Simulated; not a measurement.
The numbers below are computed, except where a source is named.
Pu XLI, configuration [Kr] 4d10 4f8 (the NIST ground configuration).

Level of theory: Dirac Kohn-Sham, PW91, spin-unpolarised, spherical densities, point nucleus; open shells fill j = l - 1/2 first (a radial shooting solver on a logarithmic mesh with Libxc functionals).

Energy parts (Ry):
| part | energy |
|---|---|
| total | -57568.8280 |
| kinetic | 71921.0758 |
| electron-nucleus | -143440.5398 |
| Hartree | 14826.0791 |
| exchange-correlation | -875.4431 |

Orbitals (lengths in bohr, moments of r in powers of bohr):
| orbital | occ. | eigenvalue (Ry) | <r^4> | small-component weight |
|---|---|---|---|---|
| 1s1/2 | 2 | -9089.723 | 1.739e-07 | 1.34e-01 |
| 2s1/2 | 2 | -1803.433 | 0.00002332 | 3.18e-02 |
| 2p1/2 | 2 | -1743.869 | 0.00001327 | 3.19e-02 |
| 2p3/2 | 4 | -1430.106 | 0.00002600 | 2.67e-02 |
| 3s1/2 | 2 | -541.0551 | 0.0008173 | 1.10e-02 |
| 3p1/2 | 2 | -514.2304 | 0.0006902 | 1.10e-02 |
| 3p3/2 | 4 | -440.9605 | 0.001118 | 9.45e-03 |
| 3d3/2 | 4 | -399.2983 | 0.0006999 | 9.33e-03 |
| 3d5/2 | 6 | -384.5903 | 0.0008020 | 8.96e-03 |
| 4s1/2 | 2 | -214.8474 | 0.01452 | 4.31e-03 |
| 4p1/2 | 2 | -202.7055 | 0.01440 | 4.22e-03 |
| 4p3/2 | 4 | -181.6394 | 0.02132 | 3.68e-03 |
| 4d3/2 | 4 | -162.6472 | 0.02043 | 3.50e-03 |
| 4d5/2 | 6 | -158.6050 | 0.02260 | 3.37e-03 |
| 4f5/2 | 6 | -134.4374 | 0.01812 | 3.07e-03 |
| 4f7/2 | 2 | -133.2661 | 0.01893 | 3.02e-03 |
| 5s1/2 | 0 | -112.3838 | 0.1516 | 1.96e-03 |
| 5p1/2 | 0 | -106.8621 | 0.1608 | 1.91e-03 |
| 5p3/2 | 0 | -99.10820 | 0.2158 | 1.74e-03 |
| 5d3/2 | 0 | -90.48955 | 0.2370 | 1.63e-03 |
| 5d5/2 | 0 | -88.96412 | 0.2543 | 1.60e-03 |
| 5f5/2 | 0 | -78.59684 | 0.2749 | 1.43e-03 |
| 5f7/2 | 0 | -78.15059 | 0.2823 | 1.42e-03 |

The highest occupied level is 4f7/2 at -1813.2 eV. Summed over all electrons, <r^2> = 3.383 bohr^2, which gives a Langevin (diamagnetic) susceptibility term of -2.68 x 10^-6 cm^3/mol. The density falls to 0.001 e/bohr^3 at r = 0.98 bohr. For comparison, the ionisation energy in NIST's Atomic Spectra Database is 1820 eV (theoretical). In exact Kohn-Sham theory the highest level is minus the ionisation energy; the functional's error, spin-orbit coupling or QED terms that a run lacks, the filling of open shells and the uncertainty of a tabulated value can all part the two.

Beside tabulated values, note that spin-unpolarised runs miss the spin-polarisation part of the exchange energy of open shells.

The run behind this took 0.2 s of wall time on one thread (processor not recorded).
